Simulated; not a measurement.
All-electron atom: W9+ in [Kr] 4d10 4f13 5s1 5p5 (not the ground configuration). Calculated with a radial shooting solver on a logarithmic mesh with Libxc functionals: scalar-relativistic Kohn-Sham, PBEsol, spin-polarised, spherical densities, finite nucleus; open shells are filled with parallel spins first (spin-orbit coupling, left out, can overturn this in heavy ions); Fermi nuclear charge, rms radius 5.3658 fm.

X-ray form factor f0, the Fourier transform of the density (f0(0) = 65):

sin(theta)/lambda (1/angstrom)  f0 (electrons)
0.05                                    64.651
0.1                                     63.631
0.15                                    62.013
0.2                                     59.907
0.25                                    57.443
0.3                                     54.754
0.4                                     49.163
0.5                                     43.824
0.6                                     39.052
0.8                                     31.307
1                                       25.553
1.25                                    20.582
1.5                                     17.450
2                                       13.807

Time and hardware: the run behind this needed 0.32 s on one thread (processor not recorded).
